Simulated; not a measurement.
Consider the substitution at a C–C bond: `[SiH3]SCC=S` + `[OH][AlH2]` → `[AlH2][O]CS[SiH3]` + `C=S`.

Isolated molecules relaxed with PBE0-D4/def2-TZVP; ΔE leaves out vibrations. CCSD(T)/CBS adds triple-zeta CCSD(T) − MP2 to the extrapolated MP2 energy (def2 sets, frozen cores). This one scheme is used for every species. Functionals use def2-TZVPP. One conformer a species, not always the lowest. Close contacts that the SMILES don't draw, and that count in the energies: S···Al 2.50 Å in `[AlH2][O]CS[SiH3]`.

```json
{"level": "PBE0", "ΔE (kJ/mol)": "48.8"}
{"level": "HF/CBS(def2)", "ΔE (kJ/mol)": "54.6"}
```

**Question.** What does CCSD(T)/CBS give? (An estimate is asked.)

**Answer.** Computed: +55.6 kJ/mol. The listed levels differ from it by -6.8, -1.0 kJ/mol.

Largest T1 diagnostic among the species: 0.016.

CCSD(T)/CBS has its own doubt, a few kJ/mol and more with outer-core shells, so smaller differences from it don't rank the levels.

Wall-clock times of runs on species here: CCSD(T)/def2-TZVPP single point (4 runs), 1.8 s to 4.1 min each. They ran on 2 to 4 threads of Arm Neoverse V1 (where recorded). Some shared hosts; development build.
